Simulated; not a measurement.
Reactions of `C=CC(=C)F`.

Isolated molecules relaxed with PBE0-D4/def2-TZVP; ΔE leaves out vibrations. CCSD(T)/CBS adds triple-zeta CCSD(T) − MP2 to the extrapolated MP2 energy (def2 sets, frozen cores). This one scheme is used for every species, atoms too. Functionals use def2-TZVPP. No spin–orbit coupling; open shells (•) take unrestricted orbitals. Spin–orbit coupling would lower the free atoms: a little for C, F. Each species was taken in one conformer, which may not be the lowest.

```json
{"reaction": "`C=CC(=C)F` → `CCC#CF`", "CCSD(T)/CBS(def2) (kcal/mol)": "32.5"}
{"reaction": "`C=CC(=C)F` → `C=C/C=C\\F`", "CCSD(T)/CBS(def2) (kcal/mol)": "2.2"}
{"reaction": "`C=CC(=C)F` → `FC1=CCC1`", "CCSD(T)/CBS(def2) (kcal/mol)": "?"}
{"reaction": "`C=CC(=C)F` → `FC1C=CC1`", "CCSD(T)/CBS(def2) (kcal/mol)": "11.6"}
{"reaction": "`C=CC(=C)F` + H₂O → `C=CC(=C)O` + H–F", "CCSD(T)/CBS(def2) (kcal/mol)": "-3.0"}
{"reaction": "`C=CC(=C)F` → `C=C1CC1F`", "CCSD(T)/CBS(def2) (kcal/mol)": "25.5"}
{"reaction": "`C=CC(=C)F` → 4 C• + F• + 5 H•", "CCSD(T)/CBS(def2) (kcal/mol)": "1021.0"}
{"reaction": "`C=CC(=C)F` + `S[Si](Cl)(Cl)Cl` → `C=CS[Si](Cl)(Cl)Cl` + `C=CF`", "CCSD(T)/CBS(def2) (kcal/mol)": "?"}
{"reaction": "`C=CC(=C)F` → `CC1=CC1F`", "CCSD(T)/CBS(def2) (kcal/mol)": "?"}
{"reaction": "`C=CC(=C)F` + `[NH2][AlH2]` → `C=C(F)[NH][AlH2]` + ethylene", "CCSD(T)/CBS(def2) (kcal/mol)": "6.3"}
```

Question: Fill in the missing values. (An estimate is asked.)

Answer: The calculation gave: `C=CC(=C)F` → `FC1=CCC1`: +10.0 kcal/mol; `C=CC(=C)F` + `S[Si](Cl)(Cl)Cl` → `C=CS[Si](Cl)(Cl)Cl` + `C=CF`: +10.5 kcal/mol; `C=CC(=C)F` → `CC1=CC1F`: +26.0 kcal/mol.

Largest T1 diagnostic: 0.013, for `C=C(F)[NH][AlH2]`.

Wall-clock times of runs on species here (2 to 11 atoms): PBE0-D4/def2-TZVPP single point (16 runs), 0.15 to 6 s each on 2 to 4 threads, plus one NVIDIA H100 GPU for one of the runs; PBE0-D4/def2-TZVP vibrational analysis (12 runs), 0.8 s to 5 min each on 2 to 4 threads. They ran on various AMD EPYC, Arm Neoverse and Intel Xeon processors (where recorded). Some hosts and some GPUs were shared, and the program was a development build.
